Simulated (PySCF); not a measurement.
Cl₂Mn, sextet, geometry from GFN2-xTB (such geometries of metal compounds can be far from the true shape) (core potentials on Cl, Mn).

PySCF was given this input:
```python
from pyscf import gto, scf, dft

mol = gto.Mole()
mol.atom = '''
    Mn    0.000000    0.000000    0.000000
    Cl    0.000000    0.000000    1.976145
    Cl   -0.000000   -0.000000   -1.976145
'''
mol.basis = 'lanl2dz'
mol.ecp = {'Cl': 'lanl2dz', 'Mn': 'lanl2dz'}
mol.charge = 0
mol.spin = 5
mol.verbose = 4
mol.build()

mf = dft.UKS(mol)
mf.xc = 'b3lyp'
mf = mf.density_fit(auxbasis='def2-universal-jkfit')
mf.kernel()
mf.analyze()
```

Task: What dipole moment does DF-B3LYP/LANL2DZ in PySCF give?

Result: 0.00 D

Task: What is the computed nuclear repulsion energy (DF-B3LYP/LANL2DZ)?

Result: 62.7950 Eh

Task: Predict the HOMO energy from DF-B3LYP/LANL2DZ.

Result: -8.23 eV

Task: What <S^2> does DF-B3LYP/LANL2DZ give?

Result: 8.761

Task: What number of basis functions does DF-B3LYP/LANL2DZ give?

Result: 38

These values belong to the state on which the SCF converged, which isn't shown to be the lowest.
